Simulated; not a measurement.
Worked example: the barrier

An elementary step of CH4BClFN, singlet (CH₄BClFN ([CH3][NH][B]([F])[Cl]) → CH₃BFN ([CH3][N][B][F]) + HCl; bonds formed: Cl2–H5; bonds broken: B1–Cl2, N3–H5). “Start” is the structure reached by relaxing down from the saddle towards the reactants; PBE0-D4/def2-TZVP structures. The saddle:

```
9
angstrom
B -1.0356 -0.5282 0.7204
Cl -0.2439 -2.7792 -0.2404
N -0.0646 -0.0312 0.0452
C 0.6554 1.1464 -0.3304
H 0.1651 -1.3533 -0.3368
F -2.0418 -0.8288 1.4531
H 1.7013 1.0595 -0.0282
H 0.2357 2.0417 0.1322
H 0.6284 1.2731 -1.4150
```

Computed with an electronic-structure code (basis: def2-TZVPP and def2-QZVPP); correlated methods freeze the cores.

Energies in eV:

| quantity | saddle | start |
| --- | --- | --- |
| Hartree–Fock, triple zeta (X = 3) | -18460.04853 | -18463.70540 |
| Hartree–Fock, quadruple zeta (X = 4) | -18460.67910 | -18464.32381 |
| MP2 correlation, X = 3 | -25.35343 | -24.91288 |
| MP2 correlation, X = 4 | -27.44590 | -26.98931 |
| CCSD(T) correlation, X = 3 | -27.23541 | -26.87359 |

Work out the barrier at the basis limit: extrapolate Hartree–Fock as E(X) = E∞ + A exp(−7.88 √X) and the MP2 correlation as E(X) = E∞ + B X^−2.97 (the exponents that Neese and Valeev fitted for def2-TZVPP and QZVPP), then add CCSD(T) − MP2 in triple zeta.

Each step is linear, so take the differences first (saddle − start): Hartree–Fock 3.65687 (X = 3) and 3.64471 (X = 4); MP2 correlation -0.44055 and -0.45659; CCSD(T) correlation -0.36182.
Two points give E∞ = E(4) + w [E(4) − E(3)], with w = 1/(exp(7.88 (2 − √3)) − 1) = 0.1377 for Hartree–Fock and w = 1/((4/3)^2.97 − 1) = 0.7407 for the correlation.
Hartree–Fock: 3.64471 + 0.1377 × (-0.01216) = 3.6430 eV.
MP2 correlation: -0.45659 + 0.7407 × (-0.01604) = -0.4685 eV.
CCSD(T) − MP2: -0.36182 − (-0.44055) = 0.0787 eV.
Sum: 3.6430 + (-0.4685) + 0.0787 = 3.2532 eV, or 75.02 kcal/mol. Plain CCSD(T) in triple zeta gives 3.2951 eV, so the larger basis shifts the result by -0.0419 eV.

No T1 diagnostic of these runs exceeds 0.013.

Labels in which every atom is bracketed show which atoms are joined, not bond orders.

For scale, one of the runs: CCSD(T)/def2-TZVPP, 222 basis functions (an equivalent command: `dft run in.yaml --threads 4`). The run took 110 s on 4 CPU threads (shared host), with 3.6 GiB of host memory at its peak.
